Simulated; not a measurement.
Someone proposes this structure and relaxes it. [H9Si4]+ (intended: bonds 9 H–Si, 3 Si–Si), reference geometry (rough xTB geometry).

```xyz
13

Si     2.4922     1.5494    -0.2017
Si     1.2320    -0.4575    -0.1980
Si    -0.7871    -1.3850     0.6368
Si    -2.6791    -0.1879    -0.1018
H      3.8447     1.3458    -0.7319
H      2.5335     2.0333     1.1805
H      1.7204     2.4588    -1.0569
H      1.9200    -1.4018    -1.0952
H     -0.6872    -2.8072     0.2591
H     -0.5317    -1.3517     2.0891
H     -3.8065    -0.4235     0.7884
H     -2.2821     1.2238    -0.0939
H     -2.9690    -0.5964    -1.4744
```
Charge +1, spin multiplicity 1.

### Question
Does this structure survive relaxation with PBE/def2-TZVP, restricted, and what comes out?

### Answer
After 31 energy evaluations the energy has fallen by 18.8 kcal/mol and it rearranges. Against the intended bonding: Newly counted as bonds: Si2–Si4 (3.92 → 2.34 Å), Si3–H11 (3.17 → 1.69 Å). The end point (Cs): minimum.

Final geometry:
```xyz
13

Si     2.0728     1.4455    -0.1249
Si     0.5658    -0.2670    -0.7332
Si    -0.4642    -1.4929     0.9726
Si    -1.7275     0.1804    -0.6124
H      3.3626     0.7749     0.1956
H      1.4562     2.0997     1.0635
H      2.1659     2.3582    -1.2970
H      0.7822    -1.1922    -1.8833
H     -0.8697    -2.9095     0.7662
H     -0.4179    -1.0181     2.3820
H     -2.0040    -0.8651     0.6835
H     -2.2298     1.3807     0.1095
H     -2.6922    -0.4946    -1.5221
```

Another start of this set ends 0.19 kcal/mol lower at this level (bonds 10 H–Si, 3 Si–Si; C1). Bonds are judged by distance (1.2 times the sum of covalent radii, 1.32 for bridging hydrogen, 1.5 where pieces are held stiffly; atoms across a flat four-ring of two O, N, S or halogen bridges, and doubly bridged s-block atoms, are not joined).
